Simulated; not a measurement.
**Abstraction of Br: C2H5BrMg + CCl2F → C2H5Mg + CBrCl2F**

Species: C2H5BrMg `C[CH2][Mg][Br]`, singlet; CCl2F (dichlorofluoromethyl radical) `F[C](Cl)Cl`, doublet; C2H5Mg `C[CH2][Mg]`, doublet; CBrCl2F (bromodichlorofluoromethane) `FC(Cl)(Cl)Br`, singlet. A radical takes Br: the energy is the difference in strength between the Mg–Br bond broken and the C–Br bond made.

Shapes, held fixed at every level: PBE0-D4/def2-TZVP. Programs: an electronic-structure code. The zero-point and thermal change to 298 K, harmonic and unscaled (PBE0-D4/def2-TZVP), is -1.1 kJ/mol.

(1) Estimate ΔH(298 K) of this reaction.

Answers

(1) The highest level, CCSD(T)/def2-TZVPP, gives ΔH(298 K) = +165.0 kJ/mol; the levels span +131.2 to +188.7. The column of differences is taken from that level and isn't an error. No measured value is set beside it here. Open shells run unrestricted. Relativity is left out for Br. Outer-core shells of Br, Mg are correlated in most correlated rows, in sets that cover them unevenly. Core time is wall time times threads, on shared x86 and Arm servers, and rough.

```json
{"level": "MP2/def2-TZVPP", "kind": "perturbation theory", "ΔH(298 K) (kJ/mol)": "+152.3", "less CCSD(T)/def2-TZVPP": "-12.7", "core time (sum over the molecules)": "–"}
{"level": "SPW92/def2-TZVPP", "kind": "LDA", "ΔH(298 K) (kJ/mol)": "+131.2", "less CCSD(T)/def2-TZVPP": "-33.8", "core time (sum over the molecules)": "9.8 s"}
{"level": "r2SCAN-D4/def2-TZVPP", "kind": "meta-GGA", "ΔH(298 K) (kJ/mol)": "+177.3", "less CCSD(T)/def2-TZVPP": "+12.3", "core time (sum over the molecules)": "38 s"}
{"level": "PBE0-D4/def2-TZVPP", "kind": "global hybrid", "ΔH(298 K) (kJ/mol)": "+162.8", "less CCSD(T)/def2-TZVPP": "-2.2", "core time (sum over the molecules)": "22 s"}
{"level": "wB97X-V/def2-TZVPP", "kind": "range-separated hybrid", "ΔH(298 K) (kJ/mol)": "+177.5", "less CCSD(T)/def2-TZVPP": "+12.5", "core time (sum over the molecules)": "56 s"}
{"level": "CCSD/def2-SVP", "kind": "coupled cluster or CI", "ΔH(298 K) (kJ/mol)": "+188.7", "less CCSD(T)/def2-TZVPP": "+23.7", "core time (sum over the molecules)": "–"}
{"level": "CCSD(T)/def2-TZVPP", "kind": "coupled cluster or CI", "ΔH(298 K) (kJ/mol)": "+165.0", "less CCSD(T)/def2-TZVPP": "0.0", "core time (sum over the molecules)": "9.2 min"}
```

Timing: 28 timed runs behind this (inputs of 4 to 9 atoms) took 0.4 s to 1.7 min of wall time each (median 4.5 s), on 2 to 4 threads of Intel Xeon Platinum 8175M (where recorded). Of these: PBE0-D4/def2-TZVPP single point (4 runs), 0.9 to 2.7 s each; CCSD(T)/def2-SVP single point (4 runs), 1.4 to 5.5 s each; r2SCAN-D4/def2-TZVPP single point (4 runs), 1.3 to 5.5 s each; wB97X-V/def2-TZVPP single point (4 runs), 2.1 to 7.5 s each; CCSD(T)/def2-TZVPP single point (4 runs), 24 to 82 s each; PBE0-D4/def2-TZVP vibrational analysis (4 runs), 27 s to 1.7 min each. This isn't a like-for-like benchmark. Some hosts were shared, and the program was a development build.
